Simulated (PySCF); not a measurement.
# Electronic structure of At²⁺ (astatine, charge +2) at the UHF level

Configuration: [Xe] 4f14 5d10 6s2 6p3, high-spin 4S determinant. Calculation: PySCF 2.14, in aug-cc-pwCVTZ-PP with ECP60MDF; scalar relativity through the core potential.

- Total energy: -260.419570 hartree
- One-electron energy: -437.5737 hartree
- Hartree (Coulomb) energy: 195.0269 hartree
- Exchange energy: -17.8727 hartree
- ⟨S²⟩: 3.7537
- ⟨L²⟩: 0.000
- Sum of ⟨r⟩: 29.35 bohr
- Sum of ⟨r²⟩: 48.10 bohr²

| shell | electrons | mean orbital energy (hartree) | rms radius, mean of both spins (bohr) |
| --- | --- | --- | --- |
| 5s α | 1 | -8.52404 | 0.851 |
| 5s β | 1 | -8.49622 | 0.851 |
| 5p α | 3 | -5.81031 | 0.960 |
| 5p β | 3 | -5.78796 | 0.960 |
| 5d α | 5 | -2.53009 | 1.19 |
| 5d β | 5 | -2.50604 | 1.19 |
| 6s α | 1 | -1.68901 | 2.04 |
| 6s β | 1 | -1.42178 | 2.04 |
| 6p α | 3 | -1.05296 | 2.49 |

Energies and moments cover only the electrons outside the core potential. Spin-orbit coupling, which splits the p, d and f shells strongly at this Z, is absent. Spin-orbit coupling is strong in this species (close to jj coupling), so the high-spin LS determinant is a model state, not a physical level.
